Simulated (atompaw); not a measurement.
**How hard is this molybdenum PAW (atompaw) potential?**

atompaw 4.2.0.5 input, output lines left out:

```
Mo 42
LDA-PW scalarrelativistic loggrid 1500 logderivrange -7 5 301
5 5 4 0 0 0
5 0 1
5 1 0
4 2 5
0 0 0
c
c
c
v
v
c
c
v
v
c
v
3
2.60 2.30 2.05 2.50
n
n
y
3.25
n
y
0.45
n
bloechl sinc
4 -0.5 troulliermartins
```

The pseudo-atom Hamiltonian at the reference potential is diagonalised in spherical Bessel functions j_l(qr) that vanish at 20 bohr, with q² up to the cutoff. All-electron valence levels (Ry): 4s -4.7351, 5s -0.3177, 4p -2.8363, 5p -0.0853, 4d -0.2890.

Problem. How do the lowest levels (Ry) of each channel move with the cutoff, and are there ghosts?

Solution.

| cutoff (Ry) | s #1 | s #2 | s #3 | p #1 | p #2 | p #3 | d #1 | f #1 | Σ f·Δε (mRy) |
| --- | --- | --- | --- | --- | --- | --- | --- | --- | --- |
| 8 | -4.3296 | -0.2925 | 0.0120 | -2.0370 | -0.0477 | 0.0622 | -0.0289 | 0.1072 | 6932.8 |
| 10 | -4.5466 | -0.3041 | 0.0106 | -2.3174 | -0.0590 | 0.0581 | -0.0814 | 0.1072 | 4542.4 |
| 15 | -4.7086 | -0.3141 | 0.0094 | -2.7173 | -0.0774 | 0.0528 | -0.1891 | 0.1072 | 1270.3 |
| 18 | -4.7302 | -0.3166 | 0.0091 | -2.7818 | -0.0811 | 0.0518 | -0.2444 | 0.1072 | 561.3 |
| 25 | -4.7322 | -0.3175 | 0.0090 | -2.8324 | -0.0848 | 0.0509 | -0.2789 | 0.1072 | 80.0 |
| 30 | -4.7328 | -0.3175 | 0.0090 | -2.8357 | -0.0852 | 0.0508 | -0.2868 | 0.1072 | 19.8 |
| 35 | -4.7338 | -0.3175 | 0.0090 | -2.8359 | -0.0853 | 0.0508 | -0.2887 | 0.1072 | 6.8 |
| 45 | -4.7349 | -0.3176 | 0.0090 | -2.8361 | -0.0853 | 0.0508 | -0.2890 | 0.1072 | 2.2 |
| 50 | -4.7351 | -0.3176 | 0.0090 | -2.8362 | -0.0853 | 0.0508 | -0.2890 | 0.1072 | 1.1 |
| 60 | -4.7351 | -0.3177 | 0.0090 | -2.8363 | -0.0853 | 0.0508 | -0.2890 | 0.1072 | 0.3 |
| 70 | -4.7351 | -0.3177 | 0.0090 | -2.8363 | -0.0853 | 0.0508 | -0.2890 | 0.1072 | 0.0 |
| 400 | -4.7351 | -0.3177 | 0.0090 | -2.8363 | -0.0853 | 0.0508 | -0.2890 | 0.1072 | 0.0 |

Result: no extra level below or beside the all-electron valence levels (s, p, d, f tested); 10 mRy is reached at 35 Ry and 1 mRy at 55 Ry.

Cost: the atompaw run behind this took 8.4 s (wall time) on one thread (processor not recorded).
